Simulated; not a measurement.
```yaml
crystal:
  periodic: [true, true, true]
  atoms:
    - {symbol: C, position_ang: [0.077945, -0.087459, 1.742681]}
    - {symbol: Si, position_ang: [1.040373, -0.261207, 0.154713]}
    - {symbol: F, position_ang: [0.950372, -1.775174, -0.299669]}
    - {symbol: O, position_ang: [0.318895, 0.664353, -1.011702]}
    - {symbol: C, position_ang: [-0.845117, 0.425425, -1.665768]}
    - {symbol: F, position_ang: [-1.863974, 0.563997, -0.814430]}
    - {symbol: H, position_ang: [0.587709, -0.647616, 2.536702]}
    - {symbol: H, position_ang: [-1.001744, -0.430839, 1.695308]}
    - {symbol: H, position_ang: [0.051199, 0.964138, 2.072594]}
    - {symbol: H, position_ang: [2.449700, 0.162696, 0.242106]}
    - {symbol: H, position_ang: [-0.925901, 1.123868, -2.431632]}
    - {symbol: H, position_ang: [-0.868328, -0.582995, -2.024247]}
basis:
  gaussian: {orbitals: ANO-RCC-VTZP, fitting: {mean_field: def2-universal-jkfit}}
total_charge: 1
magnetization: {spin_polarized: true, initial_magnetization: 1}
hamiltonian: {xc: {name: revPBE0}, dispersion: d4}
```

```sh
$ dft run in.yaml --threads 4 --pin off --events-out ev --progress --plain --max-ram 10444MiB
```

(1) How does the program answer? (Estimate.)

Answers

(1) The program gave: The input was rejected before any iteration.
```
Error: YAML parse error: error: line 2 column 3: crystal: missing field `lattice` (a structure is typed as `lattice` and `atoms`, a molecule's as `atoms` in Å alone, or read from a run's directory, `checkpoint`)
 --> <input>:2:3
1 | crystal:
2 |   periodic: [true, true, true]
3 |   atoms:
4 |     - {symbol: C, position_ang: [0.077945, -0.087459, 1.742681]}
```
